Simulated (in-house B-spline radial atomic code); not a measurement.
The outermost shell (largest non-relativistic mean radius) with and without relativity; Dirac values are averaged over j. Computed with a B-spline radial code for spherical atoms: non-relativistic Hartree-Fock and Dirac-Hartree-Fock, averages of the configuration (point nuclei without relativity, finite nuclei with it).

For ions that NIST doesn't list, the configuration is carried over from the isoelectronic series.

```json
{"ion": "P2+", "configuration": "[Ne] 3s2 3p1", "outermost shell": "3p", "radius non-relativistic (bohr)": "1.9841", "radius Dirac (bohr)": "1.9836", "radius change (%)": "-0.026514", "level non-relativistic (eV)": "-29.673", "level Dirac (eV)": "-29.664", "spin-orbit splitting (eV)": "0.073556"}
{"ion": "Ga2+", "configuration": "[Ar] 3d10 4s1", "outermost shell": "4s", "radius non-relativistic (bohr)": "2.1787", "radius Dirac (bohr)": "2.1471", "radius change (%)": "-1.4497", "level non-relativistic (eV)": "-29.269", "level Dirac (eV)": "-29.728", "spin-orbit splitting (eV)": "-"}
{"ion": "Rb2+", "configuration": "[Ar] 3d10 4s2 4p5", "outermost shell": "4p", "radius non-relativistic (bohr)": "1.6532", "radius Dirac (bohr)": "1.6448", "radius change (%)": "-0.50595", "level non-relativistic (eV)": "-39.749", "level Dirac (eV)": "-39.836", "spin-orbit splitting (eV)": "1.0361"}
{"ion": "Fr2+", "configuration": "[Xe] 4f14 5d10 6s2 6p5", "outermost shell": "6p", "radius non-relativistic (bohr)": "2.2234", "radius Dirac (bohr)": "2.1466", "radius change (%)": "-3.4554", "level non-relativistic (eV)": "-30.891", "level Dirac (eV)": "-31.722", "spin-orbit splitting (eV)": "5.5314"}
{"ion": "Cm2+", "configuration": "[Rn] 5f8", "outermost shell": "6p", "radius non-relativistic (bohr)": "1.8231", "radius Dirac (bohr)": "1.6931", "radius change (%)": "-7.1346", "level non-relativistic (eV)": "-39.478", "level Dirac (eV)": "-44.039", "spin-orbit splitting (eV)": "12.64"}
{"ion": "Bk2+", "configuration": "[Rn] 5f9", "outermost shell": "6p", "radius non-relativistic (bohr)": "1.7977", "radius Dirac (bohr)": "1.6638", "radius change (%)": "-7.4485", "level non-relativistic (eV)": "-40.034", "level Dirac (eV)": "-44.939", "spin-orbit splitting (eV)": "13.52"}
{"ion": "Fm2+", "configuration": "[Rn] 5f12", "outermost shell": "6p", "radius non-relativistic (bohr)": "1.7297", "radius Dirac (bohr)": "1.5847", "radius change (%)": "-8.3794", "level non-relativistic (eV)": "-41.557", "level Dirac (eV)": "-47.543", "spin-orbit splitting (eV)": "16.411"}
{"ion": "Db2+", "configuration": "[Rn] 5f14 6d2 7s1", "outermost shell": "7s", "radius non-relativistic (bohr)": "3.4531", "radius Dirac (bohr)": "2.8519", "radius change (%)": "-17.409", "level non-relativistic (eV)": "-18.683", "level Dirac (eV)": "-23.197", "spin-orbit splitting (eV)": "-"}
{"ion": "Mc2+", "configuration": "[Rn] 5f14 6d10 7s2 7p1", "outermost shell": "7p", "radius non-relativistic (bohr)": "3.0162", "radius Dirac (bohr)": "2.7796", "radius change (%)": "-7.8443", "level non-relativistic (eV)": "-20.965", "level Dirac (eV)": "-22.612", "spin-orbit splitting (eV)": "7.4336"}
```

Time and hardware: 18 timed runs behind this took 0.03 to 2.4 s of wall time each (median 0.49 s), on one thread (processor not recorded).
